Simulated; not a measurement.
`O=C[SiH](F)[SiH3]` + `NBO` → `NBO[SiH3]` + `O=C[SiH2]F`  (cleavage of the Si–Si bond)

Gas-phase electronic energies from the program, PBE0-D4/def2-TZVP geometries. CBS: MP2 limit from def2 TZ/QZ plus the TZ coupled-cluster correction, frozen cores. This one scheme is used for every species. DFT in def2-TZVPP. B3LYP here is the variant with VWN-RPA as its local correlation; programs differ in this. Each species was taken in one conformer, which may not be the lowest.

```
            species  B3LYP-D4 energy (Eh)
`O=C[SiH](F)[SiH3]`            -795.36701
              `NBO`            -157.41057
        `NBO[SiH3]`            -448.17581
       `O=C[SiH2]F`            -504.63537
```

Q: Work out ΔE.

A: ΔE = (-448.17581) + (-504.63537) − (-795.36701) − (-157.41057) = -0.03360 Eh = -0.91 eV. CCSD(T)/CBS gives -0.95 eV.

Largest T1 diagnostic among the species: 0.015.

From PBE to PBE0 (25 % exact exchange), in def2-TZVPP and without D4, ΔE moves by −0.10 eV. In def2-TZVPP, CCSD(T) changes the Hartree–Fock value by +0.27 eV (the triples alone add +0.04 eV) and MP2 changes it by +0.19 eV.

Wall times of runs on species here (7 to 10 atoms): PBE0-D4/def2-TZVPP single point (4 runs), 1.8 to 2.3 s each on 2 to 4 threads; PBE0-D4/def2-TZVP vibrational analysis (3 runs), 62 to 96 s each on 2 threads. They ran on various AMD EPYC and Intel Xeon processors (where recorded). Some hosts were shared, and the program was a development build.
